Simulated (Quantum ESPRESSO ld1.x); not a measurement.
The mean radii <r> (bohr) of the occupied orbitals of an atom or ion are listed with their occupations. Method: scalar-relativistic Kohn-Sham, PBE, spin-unpolarised, spherical densities, point nucleus; computed with ld1.x of Quantum ESPRESSO 7.5.

orbital  occ.      <r>
1s          2  0.01363
2s          2  0.05705
2p          6  0.05313
3s          2   0.1432
3p          6   0.1459
3d          7   0.1313

Name the element and its charge.

Answer. Z = 92, uranium, charge +67: U67+ in [Ar] 3d7. The 1s radius gives Z: for a bare nucleus <r> = (2 gamma + 1)/(2Z) with gamma = sqrt(1 - (Z/c)^2), 0.01349 bohr for Z = 92, and screening makes it slightly larger (0.01363 here). The occupations add up to 25, and the charge is Z minus that.

Cost: the run behind this took 0.93 s (wall time) on one thread (processor not recorded).
